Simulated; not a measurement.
All-electron atom: neutral flerovium in [Rn] 5f14 6d10 7s2 7p2 (a chosen configuration; the ground configuration is not known). All-electron calculation, scalar-relativistic Kohn-Sham, LDA (Slater exchange, VWN5 correlation), spin-polarised, spherical densities, point nucleus; open shells are filled with parallel spins first (spin-orbit coupling, left out, can overturn this in heavy ions). Program: a radial shooting solver on a logarithmic mesh with Libxc functionals.

Local quantities along the radius. ELF = 1/(1 + alpha^2) is the electron localisation function; alpha = (tau - tau_W)/tau_unif compares the Pauli kinetic energy density with that of the uniform gas (summed over spins); 4 pi r^2 rho is in e/bohr; r v_xc is r times the local exchange-correlation potential of spin up (hartree bohr). tau is taken from the large components.

| r (bohr) | ELF | alpha | 4 pi r^2 rho | r v_xc |
|---|---|---|---|---|
| 0.0005166 | 1.000 | 0.009477 | 43.61 | -0.1197 |
| 0.0006111 | 1.000 | 0.01082 | 51.33 | -0.1337 |
| 0.0007172 | 1.000 | 0.01236 | 59.73 | -0.1484 |
| 0.0008416 | 1.000 | 0.01424 | 69.18 | -0.1644 |
| 0.0009955 | 1.000 | 0.01668 | 80.26 | -0.1827 |
| 0.001168 | 1.000 | 0.01961 | 91.87 | -0.2016 |
| 0.001371 | 0.999 | 0.02336 | 104.4 | -0.2219 |
| 0.001622 | 0.999 | 0.02850 | 118.3 | -0.2446 |
| 0.001903 | 0.999 | 0.03506 | 131.8 | -0.2676 |
| 0.002233 | 0.998 | 0.04398 | 145.2 | -0.2915 |
| 0.002642 | 0.997 | 0.05715 | 158.4 | -0.3174 |
| 0.0031 | 0.994 | 0.07525 | 169.3 | -0.3423 |
| 0.003638 | 0.990 | 0.1019 | 177.6 | -0.3670 |
| 0.004304 | 0.979 | 0.1448 | 182.8 | -0.3919 |
| 0.005051 | 0.958 | 0.2089 | 183.6 | -0.4141 |
| 0.005927 | 0.912 | 0.3100 | 180.2 | -0.4342 |
| 0.007011 | 0.814 | 0.4783 | 172.7 | -0.4529 |
| 0.008228 | 0.659 | 0.7189 | 163.5 | -0.4692 |
| 0.009656 | 0.486 | 1.029 | 154.9 | -0.4862 |
| 0.01142 | 0.361 | 1.331 | 150.1 | -0.5091 |
| 0.0134 | 0.331 | 1.421 | 153.2 | -0.5409 |
| 0.01573 | 0.389 | 1.253 | 165.6 | -0.5857 |
| 0.01861 | 0.524 | 0.9540 | 187.8 | -0.6462 |
| 0.02184 | 0.659 | 0.7191 | 212.8 | -0.7107 |
| 0.02562 | 0.742 | 0.5901 | 233.2 | -0.7732 |
| 0.03031 | 0.754 | 0.5713 | 240.9 | -0.8271 |
| 0.03557 | 0.684 | 0.6792 | 231.4 | -0.8613 |
| 0.04174 | 0.530 | 0.9423 | 210.8 | -0.8814 |
| 0.04938 | 0.374 | 1.293 | 192.3 | -0.9051 |
| 0.05795 | 0.361 | 1.330 | 192.4 | -0.9556 |
| 0.068 | 0.491 | 1.018 | 211.9 | -1.042 |
| 0.08044 | 0.650 | 0.7336 | 235.7 | -1.142 |
| 0.0944 | 0.692 | 0.6679 | 237.5 | -1.209 |
| 0.1108 | 0.590 | 0.8340 | 211.2 | -1.228 |
| 0.131 | 0.391 | 1.248 | 175.8 | -1.224 |
| 0.1538 | 0.357 | 1.343 | 164.9 | -1.266 |
| 0.1805 | 0.529 | 0.9443 | 179.0 | -1.374 |
| 0.2135 | 0.685 | 0.6777 | 187.5 | -1.478 |
| 0.2505 | 0.672 | 0.6979 | 162.3 | -1.489 |
| 0.294 | 0.482 | 1.037 | 116.6 | -1.412 |
| 0.3478 | 0.297 | 1.540 | 83.05 | -1.340 |
| 0.4081 | 0.417 | 1.183 | 77.64 | -1.387 |
| 0.4789 | 0.618 | 0.7861 | 80.34 | -1.483 |
| 0.5665 | 0.634 | 0.7596 | 72.38 | -1.521 |
| 0.6648 | 0.534 | 0.9338 | 55.82 | -1.480 |
| 0.7802 | 0.444 | 1.120 | 40.42 | -1.413 |
| 0.9229 | 0.456 | 1.092 | 29.89 | -1.363 |
| 1.083 | 0.528 | 0.9452 | 23.23 | -1.332 |
| 1.271 | 0.564 | 0.8799 | 17.64 | -1.293 |
| 1.503 | 0.545 | 0.9140 | 12.43 | -1.234 |
| 1.764 | 0.506 | 0.9888 | 8.388 | -1.165 |
| 2.07 | 0.465 | 1.072 | 5.356 | -1.091 |
| 2.449 | 0.428 | 1.157 | 3.171 | -1.012 |
| 2.874 | 0.407 | 1.206 | 1.860 | -0.9376 |
| 3.373 | 0.416 | 1.185 | 1.079 | -0.8630 |
| 3.99 | 0.437 | 1.136 | 0.6044 | -0.7805 |
| 4.682 | 0.417 | 1.183 | 0.3333 | -0.6931 |
| 5.495 | 0.324 | 1.444 | 0.1660 | -0.5935 |
| 6.5 | 0.175 | 2.168 | 0.06717 | -0.4770 |
| 7.628 | 0.063 | 3.854 | 0.02295 | -0.3625 |
| 8.951 | 0.015 | 8.242 | 0.006141 | -0.2552 |
| 10.59 | 0.002 | 22.56 | 0.001140 | -0.1604 |
| 12.43 | 0.000 | 73.11 | 0.0001663 | -0.09275 |

On this mesh the ELF has minima near r = 0.013, 0.058, 0.15, 0.35, 0.78 bohr, which separate the shells, and maxima near 0.030 (0.75), 0.094 (0.69), 0.21 (0.69), 0.57 (0.63), 1.3 (0.56), 4.0 (0.44).

The run behind this needed 0.57 s of wall time on one thread (processor not recorded).
